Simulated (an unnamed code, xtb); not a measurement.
## Relative energy of two isomers of C3H8GeOSi

Structure X: `CC#[C][GeH2][O][SiH3]`, a singlet. Structure Y: `[SiH3][O][Ge@@H]1[CH]=C[CH2]1`, a singlet. Both are isolated molecules in the gas phase, relaxed with B3LYP/def2-SVP; the shapes shown needn't be the lowest conformers.

X (Å):

```xyz
14

C    -1.6116   -1.7370   -2.4456
C    -1.0724   -0.6625   -1.6225
C    -0.6213    0.2374   -0.9341
Ge    0.0880    1.6339    0.1443
O     1.2353    0.9450    1.3246
Si    1.3859   -0.3757    2.3188
H    -1.3190   -2.7227   -2.0475
H    -2.7131   -1.6997   -2.4765
H    -1.2409   -1.6686   -3.4815
H    -1.0461    2.3257    0.9234
H     0.9056    2.6184   -0.7040
H     0.2061   -0.5082    3.2290
H     1.5144   -1.6413    1.5357
H     2.6120   -0.1917    3.1445
```

Y (Å):

```xyz
14

C     1.3261   -0.0513   -0.0529
C     1.3723    1.2319    0.3665
C     0.3517    2.0792   -0.3804
Ge   -0.0291    0.3904   -1.3924
O    -1.6635   -0.3203   -1.2300
Si   -2.7448   -0.7724   -0.0545
H    -2.9980    0.3432    0.9096
H    -2.2492   -1.9521    0.7172
H    -4.0294   -1.1336   -0.7172
H     0.2677    0.2769   -2.9005
H     1.9311   -0.8875    0.3058
H     2.0498    1.6358    1.1337
H     0.7710    2.9341   -0.9365
H    -0.4738    2.4479    0.2505
```

Estimate E(Y) − E(X) at the level CCSD(T)/def2-SVP + ΔMP2/def2-TZVPP.

Calculated at CCSD(T)/def2-SVP + ΔMP2/def2-TZVPP: E(Y) − E(X) = −29.3 kJ/mol, so structure Y lies lower.

How the difference moves with the method:

```
                             level        geometry  E(Y) − E(X) (kJ/mol)  departure from the last row (kJ/mol)  job, with rough time for the two
                          GFN2-xTB        GFN2-xTB                   +17.4                                 +46.7                      optimisation
                         HF/STO-3G        GFN2-xTB                    +1.8                                 +31.2              single point, 0.68 s
                r2SCAN-D4/def2-SVP        GFN2-xTB                   −39.4                                 −10.1               single point, 3.2 s
                    B3LYP/def2-SVP  B3LYP/def2-SVP                   −23.5                                  +5.8             optimisation, 1.9 min
                       HF/def2-SVP  B3LYP/def2-SVP                    −1.1                                 +28.2           part of the CCSD(T) run
                      MP2/def2-SVP  B3LYP/def2-SVP                   −20.2                                  +9.1           part of the CCSD(T) run
                  CCSD(T)/def2-SVP  B3LYP/def2-SVP                   −23.6                                  +5.7                      single point
CCSD(T)/def2-SVP + ΔMP2/def2-TZVPP  B3LYP/def2-SVP                   −29.3                                                      single point, 61 s
```

As drawn, Y has 1 C–Ge, 1 C=C, 1 C–H in place of 1 C≡C, 1 Ge–H. Structure X has no ring, Y a 4-membered ring.

GFN2-xTB puts the two in the other order. HF/STO-3G, HF/def2-SVP find them nearly level. The largest departure from CCSD(T)/def2-SVP + ΔMP2/def2-TZVPP is that of GFN2-xTB, 46.7 kJ/mol. A small imaginary or near-zero mode remains, so no thermal terms are given. The last row adds to CCSD(T) the change of the MP2 difference between the two basis sets, here −5.7 kJ/mol.

The correlated steps freeze 18 core orbitals; the filled d shell of Ge is correlated, in a basis made for valence electrons. Codes used: unnamed code, xtb 6.7.1; the last row on 4 threads of Intel(R) Xeon(R) Platinum 8259CL CPU @ 2.50GHz (Skylake/Cascade Lake) on a shared host.
